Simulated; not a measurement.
Reactions of C₃H₉BSi (`CBC=C[SiH3]`).

Program: an electronic-structure code. Geometries: PBE0-D4/def2-TZVP. ΔE: electronic, gas phase. CCSD(T)/CBS is the MP2 limit (def2-TZVPP, def2-QZVPP) plus CCSD(T) − MP2 in def2-TZVPP, frozen cores. This one scheme is used for every species. Double bonds are as drawn, so ΔE can hold a change between cis and trans. DFT in def2-TZVPP. def2 core potentials past Kr. For Br, Ga, I outer-core shells are correlated without core-valence functions, which leaves a few kJ/mol of doubt a bond. Scalar relativity is left out up to krypton. Each species was taken in one conformer, which may not be the lowest.

```json
{"reaction": "`CB/C=C/[SiH3]` + `BS` → `BS/C=C/BC` + SiH₄", "CCSD(T)/CBS(def2) (kJ/mol)": "18"}
{"reaction": "`CB/C=C/[SiH3]` + `F[SiH](F)F` → `CB[Si](F)(F)F` + `C=C[SiH3]`", "CCSD(T)/CBS(def2) (kJ/mol)": "?"}
{"reaction": "`CB/C=C/[SiH3]` + H₂ → `B/C=C/[SiH3]` + CH₄", "CCSD(T)/CBS(def2) (kJ/mol)": "?"}
{"reaction": "`CB/C=C/[SiH3]` + `F/C(Br)=C/Br` → `F/C(Br)=C\\[SiH3]` + `CB/C=C/Br`", "CCSD(T)/CBS(def2) (kJ/mol)": "-38"}
{"reaction": "`CB/C=C/[SiH3]` + `[SiH3][GaH2]` → `C[BH][GaH2]` + `[SiH3]/C=C/[SiH3]`", "CCSD(T)/CBS(def2) (kJ/mol)": "52"}
{"reaction": "`CB/C=C/[SiH3]` → `BC[SiH]1CC1`", "CCSD(T)/CBS(def2) (kJ/mol)": "39"}
{"reaction": "`CB/C=C/[SiH3]` + HI → `CBI` + `C=C[SiH3]`", "CCSD(T)/CBS(def2) (kJ/mol)": "-62"}
{"reaction": "`CB/C=C/[SiH3]` → `C=CBC[SiH3]`", "CCSD(T)/CBS(def2) (kJ/mol)": "-15"}
{"reaction": "`CB/C=C/[SiH3]` → `BC(=C)[SiH2]C`", "CCSD(T)/CBS(def2) (kJ/mol)": "?"}
{"reaction": "`CB/C=C/[SiH3]` + `O=C[SiH2]Cl` → `CBC=O` + `[SiH3]/C=C\\[SiH2]Cl`", "CCSD(T)/CBS(def2) (kJ/mol)": "8"}
```

Problem. Fill in the missing values. (An estimate is asked.)

Solution. The calculation gave: `CB/C=C/[SiH3]` + `F[SiH](F)F` → `CB[Si](F)(F)F` + `C=C[SiH3]`: +42.3 kJ/mol; `CB/C=C/[SiH3]` + H₂ → `B/C=C/[SiH3]` + CH₄: -19.5 kJ/mol; `CB/C=C/[SiH3]` → `BC(=C)[SiH2]C`: +2.1 kJ/mol.

Largest T1 diagnostic: 0.016, for `CBC=O`.

Wall times of runs on species here (2 to 14 atoms): PBE0-D4/def2-TZVPP single point (24 runs), 0.05 to 7 s each on 2 to 4 threads; PBE0-D4/def2-TZVP relaxation (24 runs), 0.15 s to 2.2 min each on 2 to 4 threads, plus one NVIDIA H100 GPU for one of the runs; MP2/def2-QZVPP single point (17 runs), 6.5 to 55 s each on 2 to 4 threads; CCSD(T)/def2-TZVPP single point (24 runs), 0.1 s to 11 min each on 2 to 4 threads, plus one NVIDIA H100 GPU for 2 of the runs. They ran on various AMD EPYC, Arm Neoverse and Intel Xeon processors (where recorded). Some hosts and some GPUs were shared with other jobs. The program was a development build.
